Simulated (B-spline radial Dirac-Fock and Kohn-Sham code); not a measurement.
# EELS cross sections of the Pu N6 edge

System: the free plutonium atom, [Rn] 5f6 7s2. Level of theory: the first Born approximation with generalised oscillator strengths from a Dirac-Hartree-Slater potential (longitudinal and transverse terms; continuum final states only, so no white lines or fine structure); an atomic code on a B-spline grid. The edge is taken at 436.0 eV (tabulated value).

Input file task.json (cfg lists n, l and occupation; rrms is the nuclear radius in fm):

```json
{"items": [{
  "Z": 94,
  "q": 0,
  "cfg": [[1, 0, 2], [2, 0, 2], [2, 1, 6], [3, 0, 2], [3, 1, 6], [3, 2, 10], [4, 0, 2], [4, 1, 6], [4, 2, 10], [4, 3, 14], [5, 0, 2], [5, 1, 6], [5, 2, 10], [5, 3, 6], [6, 0, 2], [6, 1, 6], [7, 0, 2]],
  "A": 244,
  "rrms": 5.8948,
  "do": "eels",
  "beams": [[60, 5], [80, 5], [80, 10], [80, 20], [80, 100], [100, 5], [100, 10], [100, 20], [100, 50], [120, 20], [200, 5], [200, 20], [200, 100], [300, 5]],
  "edges": {"N6": 436.0}
}]}
```

Command: `python xray2_run.py task.json out`

Generalised oscillator strength df/dE of the whole subshell in 10⁻³ per eV, against momentum transfer:

| q (1/a₀) | 3 eV above | 30 eV above | 150 eV above | 200 eV above |
| --- | --- | --- | --- | --- |
| 0.0400 | 0.585 | 0.693 | 14.2 | 14.8 |
| 0.0695 | 0.585 | 0.694 | 14.2 | 14.8 |
| 0.121 | 0.586 | 0.696 | 14.2 | 14.8 |
| 0.210 | 0.587 | 0.703 | 14.2 | 14.8 |
| 0.365 | 0.591 | 0.724 | 14.1 | 14.7 |
| 0.634 | 0.603 | 0.785 | 13.8 | 14.4 |
| 1.10 | 0.632 | 0.953 | 13.0 | 13.7 |
| 1.91 | 0.675 | 1.34 | 10.9 | 11.8 |
| 3.33 | 0.607 | 1.74 | 6.65 | 7.64 |
| 5.78 | 0.341 | 1.09 | 2.18 | 2.56 |
| 10.0 | 0.127 | 0.210 | 0.363 | 0.417 |
| 17.5 | 0.0222 | 0.0333 | 0.0503 | 0.0576 |
| 30.3 | 0.00104 | 0.00227 | 0.00297 | 0.00328 |

As q goes to zero the values tend to the optical oscillator strength. At 200 eV above the edge the largest value on this grid is at q = 0.0400 per a₀; a free electron at rest would take up the loss of 636 eV at q = 6.84 per a₀, where the Bethe ridge forms once the loss is well above the edge energy.

Values without a named source are computed, but for edge energies of neutral atoms, which are taken from tables.
